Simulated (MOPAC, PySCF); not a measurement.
Acid–base and redox partners of O[SiH3]. Gas-phase values, no solvent. One relaxed conformer stands for each flexible species; it need not be the lowest. Strings in code marks are SMILES.

Quantity: vertical detachment energy (energy after one electron is removed minus that of the parent at the parent's geometry), in eV. Levels without diffuse functions put anions too high.

Level 1: CAM-B3LYP-D3(BJ)/def2-TZVPD (PySCF)
Level 2: PBE-D3(BJ)/def2-TZVPD // CAM-B3LYP-D3(BJ)/def2-TZVPD (PySCF)
Level 3: minus the HOMO energy of PM3 // CAM-B3LYP-D3(BJ)/def2-TZVPD (MOPAC)
Level 4: minus the HOMO energy of SVWN5/6-31G* // CAM-B3LYP-D3(BJ)/def2-TZVPD (PySCF)

```tsv
species	level 2	level 3	level 4
`O[SiH2-]` (not the most acidic site)	1.72	2.43	-1.89
`[O-][SiH3]`	3.44	2.61	-1.02
```

Question: What does level 1 give for each?

Answer: 
- `O[SiH2-]` (not the most acidic site): 1.82
- `[O-][SiH3]`: 3.57
